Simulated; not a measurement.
Ionisation ladder of indium, from In38+ to In46+. Each ion is in the ground configuration listed by NIST, and IE = E(next ion) - E(this ion). All-electron calculation, Dirac Kohn-Sham, LDA (Slater exchange, Perdew-Wang correlation), spin-unpolarised, spherical densities, point nucleus; open shells are shared between the two j in proportion to 2j + 1. Program: a radial shooting solver on a logarithmic mesh with Libxc functionals.

species  configuration  IE, Delta-SCF (eV)  -e(HOMO) (eV)   HOMO  IE, NIST (eV)       kind  error (eV)
In38+         [Ne] 3s1              2629.3         2595.0  3s1/2         2628.8  semi-emp.        +0.5
In39+             [Ne]              6200.8         6021.6  2p3/2           6126  semi-emp.       +74.8
In40+     [He] 2s2 2p5              6414.0         6232.1  2p3/2           6331  semi-emp.       +83.0
In41+     [He] 2s2 2p4              6629.4         6444.9  2p3/2           6554  semi-emp.       +75.4
In42+     [He] 2s2 2p3              6846.5         6659.5  2p3/2           6770  semi-emp.       +76.5
In43+     [He] 2s2 2p2              7064.8         6875.7  2p3/2           7196  semi-emp.      -131.2
In44+     [He] 2s2 2p1              7283.4         7092.8  2p3/2           7442  semi-emp.      -158.6
In45+         [He] 2s2              7767.6         7675.8  2s1/2           7754  semi-emp.       +13.6
In46+         [He] 2s1              7941.8         7858.2  2s1/2         7953.1     theory       -11.3

Reference values: NIST Atomic Spectra Database (exp. = measured, semi-emp. = semi-empirical, theory = theoretical value adopted there). The ionisation energy per charge of the ion left behind rises most, in proportion, at In39+ ([Ne]), from 67.417 to 155.02 eV. Against the entries that are not theoretical the mean signed error is +0.1 % and the largest -2.1 %. Spin polarisation and multiplet splitting are left out, so open shells lie too high by an amount that depends on their filling. Sharing an open shell by 2j + 1 raises it above the true ground level by a part of the spin-orbit splitting, which enters the differences from NIST. Nuclear size, the Breit interaction and QED, all absent here, shift the 1s and 2s values of heavy ions.

Beside tabulated values, note that spin-unpolarised runs miss the spin-polarisation part of the exchange energy of open shells.

Time and hardware: 10 timed runs behind this took 0.02 to 3.5 s of wall time each (median 0.04 s), on one thread (processor not recorded).
